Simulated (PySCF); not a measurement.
**A series of related molecules**

Method: GIAO PBE0/def2-SVP magnetisability, rotational g tensor and spin-rotation constants, non-relativistic, gas phase in PySCF 2.14.0. Geometry: GFN2-xTB.

Each molecule in one low-energy conformer.

The calculation is non-relativistic, which matters for the atoms heavier than Zn.

(1) Order by isotropic susceptibility, lowest first.
A. [CH3][Al]([CH3])([CH3])<-[AsH3]
B. C[NH](C)->[Al]([CH3])([CH3])[CH3]
C. C[S](C)->[Al]([CH3])([CH3])[CH3]

Answers

(1) C (-111), B (-100), A (-96).

All values:
```tsv
molecule	change	χ, cgs (10⁻⁶ cm³/mol)	magnetisability anisotropy (10⁻³⁰ J/T²)
[CH3][Al]([CH3])([CH3])<-[AsH3]	donor: NH3 to AsH3	-96.5	12
C[S](C)->[Al]([CH3])([CH3])[CH3]	donor: NH3 to SMe2	-110.7	79
C[NH](C)->[Al]([CH3])([CH3])[CH3]	donor: NH3 to NHMe2	-100.5	55
```

Timing: 3 timed runs behind this (inputs of 17 to 23 atoms) took 25 to 60 s of wall time each, on one thread of various AMD EPYC, Arm Neoverse and Intel Xeon processors. The hosts were shared with other jobs.
